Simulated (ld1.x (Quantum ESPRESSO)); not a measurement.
## Scattering properties, RRKJ potential for Mg (Z = 12)

```
Element                 : magnesium (Mg)
Generator               : ld1.x (Quantum ESPRESSO) 7.5
Type                    : norm-conserving RRKJ (Kleinman–Bylander form)
Functional              : PBEsol
Relativity              : scalar-relativistic
Frozen core             : [He]
Valence charge          : 10
Reference configuration : 2s2 2p6 3s2 3p0
Partial waves           : 2s (bound): rc 0.95 bohr; 2p (bound): rc 0.85 bohr; 3d channel at 0.25 Ry: rc 0.85 bohr
Local potential         : all-electron potential smoothed inside 0.65 bohr (lloc = -1)
Core correction         : a·sin(br)/r model core inside 0.70 bohr
```

Occupied shells without a wave of their own: 3s. They enter only through the test configuration that unscreens the potential, and ld1.x also counts them in the model core charge.

The phase is arctan(r·u′/u) with u = r·R(r), unwrapped; energies in Ry, scanned from -8 to 5 Ry. A pole is an energy at which the radial function vanishes at the test radius. The pseudo phase is shifted by a multiple of π to meet the all-electron one at the reference energy, and phase errors are pseudo minus all-electron; the curves can meet again beyond the range given. Levels narrower than the energy grid can be missing from the lists of poles.

```csv
channel,radius (bohr),reference energy (Ry),"poles, all-electron","poles, pseudo",unbroken range about the reference energy with phases within 0.05 rad,phase error 1 Ry above the reference energy (rad)
s,1.05,-5.85,-2.97,-2.99,the whole range,-0.000
p,1.05,-3.42,-1.04,-1.02,the whole range,+0.001
d,1.05,0.25,none,none,the whole range,+0.000
```

ld1.x takes every shell without a wave as core, so the model core holds the 3s electrons as well and exchange and correlation see them twice. This cancels in the reference configuration, but the file is broken for other ones, and its errors say nothing about a proper core correction.

Phases in the s channel:

```tsv
E (Ry)	all-electron	pseudo
-8.00	0.500	0.497
-7.76	0.359	0.357
-7.52	0.189	0.186
-7.28	-0.011	-0.014
-7.04	-0.230	-0.231
-6.80	-0.447	-0.448
-6.56	-0.646	-0.647
-6.32	-0.816	-0.816
-6.08	-0.956	-0.956
-5.84	-1.069	-1.069
-5.60	-1.160	-1.160
-5.36	-1.234	-1.234
-5.12	-1.295	-1.295
-4.88	-1.346	-1.346
-4.64	-1.389	-1.390
-4.40	-1.426	-1.427
-4.16	-1.458	-1.459
-3.92	-1.486	-1.487
-3.68	-1.511	-1.512
-3.44	-1.533	-1.534
-3.20	-1.553	-1.554
-2.96	-1.571	-1.573
-2.72	-1.588	-1.589
-2.48	-1.603	-1.605
-2.24	-1.617	-1.619
-2.00	-1.631	-1.633
-1.76	-1.643	-1.645
-1.52	-1.655	-1.657
-1.28	-1.666	-1.669
-1.04	-1.677	-1.680
-0.80	-1.687	-1.690
-0.56	-1.697	-1.700
-0.32	-1.706	-1.710
-0.08	-1.716	-1.720
0.16	-1.725	-1.729
0.40	-1.734	-1.738
0.64	-1.742	-1.747
0.88	-1.751	-1.756
1.12	-1.760	-1.765
1.36	-1.768	-1.774
1.60	-1.776	-1.783
1.84	-1.785	-1.792
2.08	-1.794	-1.801
2.32	-1.802	-1.810
2.56	-1.811	-1.820
2.80	-1.819	-1.829
3.04	-1.829	-1.839
3.28	-1.838	-1.849
3.52	-1.847	-1.859
3.76	-1.857	-1.870
4.00	-1.866	-1.881
4.24	-1.877	-1.892
4.48	-1.887	-1.904
4.72	-1.898	-1.917
4.96	-1.909	-1.929
```

The calculation behind this took 1.2 s of wall time on one thread (processor not recorded).
